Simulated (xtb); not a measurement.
xtb input (GFN2-xTB):

```bash
xtb mol.xyz --gfn 2 --sp --chrg -1 --uhf 2
```
mol.xyz:
```
3

F     -0.00000000    -0.00000000    -1.72816969
F      0.00000000     0.00000000     0.00000000
F      0.00000000     0.00000000     1.72816969
```

Output:

```
           -------------------------------------------------
          |                Calculation Setup                |
           -------------------------------------------------

molecular fragmentation (1/2 indicates fragments):
122
# atoms in fragment 1/2:     1     2
 fragment masses (1/2) :       19.00       38.00
CMA distance (Bohr)    :   4.899
constraining FC (au)   :  0.0500

           -------------------------------------------------
          |                 G F N 2 - x T B                 |
           -------------------------------------------------

        Reference                      10.1021/acs.jctc.8b01176
      * Hamiltonian:
        H0-scaling (s, p, d)           1.850000    2.230000    2.230000
        zeta-weighting                 0.500000
      * Dispersion:
        s8                             2.700000
        a1                             0.520000
        a2                             5.000000
        s9                             5.000000
      * Repulsion:
        kExp                           1.500000    1.000000
        rExp                           1.000000
      * Coulomb:
        alpha                          2.000000
        third order                    shell-resolved
        anisotropic                    true
        a3                             3.000000
        a5                             4.000000
        cn-shift                       1.200000
        cn-exp                         4.000000
        max-rad                        5.000000

          ...................................................
          :                      SETUP                      :
          :.................................................:
          :  # basis functions                  12          :
          :  # atomic orbitals                  12          :
          :  # shells                            6          :
          :  # electrons                        22          :
          :  max. iterations                   250          :
          :  Hamiltonian                  GFN2-xTB          :
          :  restarted?                      false          :
          :  GBSA solvation                  false          :
          :  PC potential                    false          :
          :  electronic temp.          300.0000000     K    :
          :  accuracy                    1.0000000          :
          :  -> integral cutoff          0.2500000E+02      :
          :  -> integral neglect         0.1000000E-07      :
          :  -> SCF convergence          0.1000000E-05 Eh   :
          :  -> wf. convergence          0.1000000E-03 e    :
          :  Broyden damping             0.4000000          :
          :  net charge                         -1          :
          :  unpaired electrons                  2          :
          ...................................................

 iter      E             dE          RMSdq      gap      omega  full diag
   1    -14.2277830 -0.142278E+02  0.556E+00    0.00       0.0  T
   2    -14.1157268  0.112056E+00  0.600E+00    0.00       1.0  T
   3    -14.2185255 -0.102799E+00  0.430E+00    0.00       1.0  T
   4    -14.2213966 -0.287111E-02  0.282E+00    0.00       1.0  T
   5    -14.2283081 -0.691151E-02  0.196E+00    0.00       1.0  T
   6    -14.2305349 -0.222675E-02  0.163E+00    0.00       1.0  T
   7    -14.1556781  0.748568E-01  0.541E+00    0.00       1.0  T
   8    -14.2316450 -0.759669E-01  0.154E+00    0.00       1.0  T
   9    -14.1733952  0.582498E-01  0.486E+00    0.00       1.0  T
  10    -14.1867241 -0.133289E-01  0.434E+00    0.00       1.0  T
  11    -14.2324271 -0.457030E-01  0.135E+00    0.00       1.0  T
  12    -14.2350804 -0.265336E-02  0.117E+00    0.00       1.0  T
  13    -14.2348795  0.200956E-03  0.122E+00    0.00       1.0  T
  14    -14.2371692 -0.228976E-02  0.155E-01    0.00       1.0  T
  15    -14.2372425 -0.732689E-04  0.444E-02    0.00       1.3  T
  16    -14.2372351  0.738191E-05  0.568E-02    0.00       1.0  T
  17    -14.2372422 -0.711438E-05  0.217E-02    0.00       2.7  T
  18    -14.2372435 -0.130333E-05  0.638E-03    0.00       9.0  T
  19    -14.2372437 -0.130112E-06  0.696E-04    0.00      83.0  T
  20    -14.2372437 -0.101793E-08  0.158E-04    0.00     364.6  T

   *** convergence criteria satisfied after 20 iterations ***

         #    Occupation            Energy/Eh            Energy/eV
      -------------------------------------------------------------
         1        2.0000           -0.5474325             -14.8964
       ...           ...                  ...                  ...
         6        2.0000           -0.2498984              -6.8001
         7        2.0000           -0.2393223              -6.5123
         8        2.0000           -0.2393223              -6.5123
         9        1.8662           -0.2211710              -6.0184
        10        1.8662           -0.2211710              -6.0184
        11        1.2676           -0.2184404              -5.9441
        12        1.0000           -0.1388792              -3.7791 (HOMO)
      -------------------------------------------------------------
                  HL-Gap            0.1388792 Eh            3.7791 eV
             Fermi-level           -0.1096984 Eh           -2.9850 eV

 transition dipole moment (au) for excitation:          11          12
     X       Y       Z
  -0.0000   0.0000  -2.0890  total (au/Debye):    2.089   5.310
 dE (eV)             :    2.165
 oscillator strength :  0.32734E+00

 SCC (total)                   0 d,  0 h,  0 min,  0.004 sec
 SCC setup                      ...        0 min,  0.000 sec (  3.175%)
 Dispersion                     ...        0 min,  0.000 sec (  0.934%)
 classical contributions        ...        0 min,  0.000 sec (  0.571%)
 integral evaluation            ...        0 min,  0.000 sec (  8.850%)
 iterations                     ...        0 min,  0.002 sec ( 63.653%)
 molecular gradient             ...        0 min,  0.000 sec ( 12.359%)
 printout                       ...        0 min,  0.000 sec ( 10.048%)

         :::::::::::::::::::::::::::::::::::::::::::::::::::::
         ::                     SUMMARY                     ::
         :::::::::::::::::::::::::::::::::::::::::::::::::::::
         :: total energy             -14.237224902846 Eh    ::
         :: gradient norm              0.116609051169 Eh/a0 ::
         :: HOMO-LUMO gap              0.000000000000 eV    ::
         ::.................................................::
         :: SCC energy               -14.237243681995 Eh    ::
         :: -> isotropic ES            0.176519239387 Eh    ::
         :: -> anisotropic ES         -0.007618573264 Eh    ::
         :: -> anisotropic XC         -0.002567616177 Eh    ::
         :: -> dispersion             -0.000479950036 Eh    ::
         :: repulsion energy           0.000018779149 Eh    ::
         :: add. restraining           0.000000000000 Eh    ::
         :: total charge              -0.999999999966 e     ::
         :::::::::::::::::::::::::::::::::::::::::::::::::::::

           -------------------------------------------------
          |                Property Printout                |
           -------------------------------------------------

    * Orbital Energies and Occupations

         #    Occupation            Energy/Eh            Energy/eV
      -------------------------------------------------------------
         1        2.0000           -0.5474325             -14.8964
         2        2.0000           -0.5322897             -14.4843
         3        2.0000           -0.5081135             -13.8265
         4        2.0000           -0.2788587              -7.5881
         5        2.0000           -0.2498984              -6.8001
Note: The following floating-point exceptions are signalling: IEEE_DENORMAL
normal termination of xtb
         6        2.0000           -0.2498984              -6.8001
         7        2.0000           -0.2393223              -6.5123
         8        2.0000           -0.2393223              -6.5123
         9        1.8662           -0.2211710              -6.0184
        10        1.8662           -0.2211710              -6.0184
        11        1.2676           -0.2184404              -5.9441
        12        1.0000           -0.1388792              -3.7791 (HOMO)
      -------------------------------------------------------------
                  HL-Gap            0.1388792 Eh            3.7791 eV
             Fermi-level           -0.1096984 Eh           -2.9850 eV

     #   Z          covCN         q      C6AA      α(0)
     1   9 F        0.438    -0.372    13.365     4.292
     2   9 F        0.877    -0.256    11.824     4.063
     3   9 F        0.438    -0.372    13.365     4.292

 Mol. C6AA /au·bohr⁶  :        115.568360
 Mol. C8AA /au·bohr⁸  :       1977.519100
 Mol. α(0) /au        :         12.647610

Wiberg/Mayer (AO) data.
largest (>0.10) Wiberg bond orders for each atom

 ---------------------------------------------------------------------------
     #   Z sym  total        # sym  WBO       # sym  WBO       # sym  WBO
 ---------------------------------------------------------------------------
     1   9 F    0.310 --     2 F    0.262
     2   9 F    0.525 --     1 F    0.262     3 F    0.262
     3   9 F    0.310 --     2 F    0.262
 ---------------------------------------------------------------------------

molecular dipole:
                 x           y           z       tot (Debye)
 q only:        0.000       0.000       0.000
   full:        0.000       0.000       0.000       0.000
molecular quadrupole (traceless):
                xx          xy          yy          xz          yz          zz
 q only:        3.967       0.000       3.967       0.000       0.000      -7.935
  q+dip:        4.540       0.000       4.540       0.000       0.000      -9.080
   full:        4.029       0.000       4.029      -0.000       0.000      -8.058

           -------------------------------------------------
          | TOTAL ENERGY              -14.237224902846 Eh   |
          | GRADIENT NORM               0.116609051169 Eh/α |
          | HOMO-LUMO GAP               3.779094467220 eV   |
           -------------------------------------------------

------------------------------------------------------------------------
------------------------------------------------------------------------
 total:
 SCF:
```
